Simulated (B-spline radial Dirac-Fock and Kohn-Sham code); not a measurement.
**Binding energies of Db⁶⁴⁺ at several levels of theory**

System: Db⁶⁴⁺, [Kr] 4d5 (predicted ground configuration).

The density-functional columns are spherical, spin-unpolarised Dirac-Kohn-Sham results without Breit or QED terms: −ε is minus the orbital energy of the initial state and ΔSCF the difference of two total energies. The reference in the last column comes from Dirac-Fock (average of configuration) total-energy differences with a finite nucleus, the Breit interaction including its frequency dependence, and self-energy and vacuum-polarisation corrections. All numbers are from a radial finite-basis atomic code, in eV; a selection of levels is shown. The Kohn-Sham columns are given as differences from the reference. For the 1s level of heavy atoms much of the gap between ΔSCF and the reference is the Breit and QED part, -1189.3 eV here; for other levels the error of the functional can be larger.

| level | LDA −ε − DF | LDA ΔSCF − DF | Dirac-Fock |
| --- | --- | --- | --- |
| 1s | +189.7 | +1207.7 | 164606.7 |
| 2s | -213.7 | +18.9 | 35750.1 |
| 2p1/2 | -106.5 | +193.4 | 34737.3 |
| 2p3/2 | -193.7 | +26.2 | 27253.0 |
| 3s | -155.1 | -62.5 | 12194.0 |
| 3p1/2 | -120.3 | -20.7 | 11739.8 |
| 3p3/2 | -123.4 | -38.9 | 9893.0 |
| 3d3/2 | -91.6 | +6.8 | 9219.8 |
| 3d5/2 | -96.5 | -2.6 | 8880.6 |
| 4s | -68.1 | -20.1 | 5661.6 |
| 4p1/2 | -44.5 | +4.7 | 5445.7 |
| 4p3/2 | -49.8 | -6.1 | 4830.0 |
| 4d | -38.6 | +6.6 | 4460.4 |

Values without a named source are computed, but for edge energies of neutral atoms, which are taken from tables.
